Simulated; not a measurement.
Reactions of `P[NH][ZnH]`.

Calculated with an electronic-structure code (gas phase, PBE0-D4/def2-TZVP geometries, no zero-point term in ΔE). CCSD(T)/CBS is the MP2 limit (def2-TZVPP, def2-QZVPP) plus CCSD(T) − MP2 in def2-TZVPP, frozen cores. This one scheme is used for every species. Functionals use def2-TZVPP. Scalar relativity is left out up to krypton. Each species was taken in one conformer, which may not be the lowest.

| reaction | PBE0-D4 (kcal/mol) | PBE-D4 (kcal/mol) | B2PLYP (kcal/mol) | CCSD(T)/CBS(def2) (kcal/mol) |
| --- | --- | --- | --- | --- |
| `P[NH][ZnH]` + `OB(F)F` → `FB(F)OP` + `[NH2][ZnH]` | 4.5 | 3.8 | 2.9 | 3.6 |
| `P[NH][ZnH]` + `C[SiH2]O` → `C[SiH2]OP` + `[NH2][ZnH]` | 0.0 | -0.3 | -0.9 | -0.8 |
| `P[NH][ZnH]` + `N=C=O` → `O=C=NP` + `[NH2][ZnH]` | -0.7 | -1.0 | -1.4 | -0.5 |
| `P[NH][ZnH]` + H₂ → PH₃ + `[NH2][ZnH]` | -8.5 | -8.3 | -9.0 | -8.2 |

Largest T1 diagnostic: 0.018, for `N=C=O`.

Wall times of runs on species here: PBE0-D4/def2-TZVP vibrational analysis (9 runs), 0.15 s to 2.1 min each. They ran on 2 to 4 threads of various Arm Neoverse and Intel Xeon processors (where recorded). Some shared hosts; development build.
